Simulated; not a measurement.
Co XIII, configuration [Ne] 3s2 3p3 (the NIST ground configuration).

All-electron calculation, Dirac Kohn-Sham, PBE, spin-unpolarised, spherical densities, finite nucleus; open shells are shared between the two j in proportion to 2j + 1; Fermi nuclear charge, rms radius 3.7875 fm. Program: a radial shooting solver on a logarithmic mesh with Libxc functionals.

Energy parts (eV):
total: -36220.729
kinetic: 36803.396
electron-nucleus: -81332.479
Hartree: 9631.717
exchange-correlation: -1323.364

Orbitals (lengths in bohr, moments of r in powers of bohr; r(max) is where P^2 peaks):
orbital	occ.	eigenvalue (eV)	<1/r>	<r>	<r^4>	r(max)	small-component weight
1s1/2	2	-7947.848	27.03	0.05619	0.00004638	0.03678	9.45e-03
2s1/2	2	-1248.312	5.876	0.2535	0.009931	0.2126	1.78e-03
2p1/2	2	-1131.041	5.820	0.2210	0.007226	0.1698	1.75e-03
2p3/2	4	-1116.035	5.709	0.2241	0.007559	0.1723	1.73e-03
3s1/2	2	-395.2133	2.134	0.6755	0.4004	0.6224	5.26e-04
3p1/2	1	-358.3716	2.063	0.6705	0.4143	0.6108	5.00e-04
3p3/2	2	-355.5618	2.039	0.6757	0.4265	0.6160	4.95e-04
3d3/2	0	-299.0696	1.890	0.6336	0.3764	0.5283	4.28e-04
3d5/2	0	-298.5882	1.884	0.6350	0.3792	0.5296	4.27e-04
4s1/2	0	-186.0638	1.052	1.358	5.900	1.339	2.28e-04
4p1/2	0	-172.2472	1.018	1.387	6.604	1.369	2.17e-04
4p3/2	0	-171.3241	1.010	1.394	6.740	1.377	2.16e-04
4f5/2	0	-137.0650	0.8717	1.306	5.516	1.154	1.62e-04
4f7/2	0	-137.0243	0.8712	1.306	5.524	1.154	1.62e-04

The highest occupied level is 3p3/2 at -355.56 eV. The density falls to 0.001 e/bohr^3 at r = 1.68 bohr.

The run behind this took 0.08 s of wall time on one thread (processor not recorded).
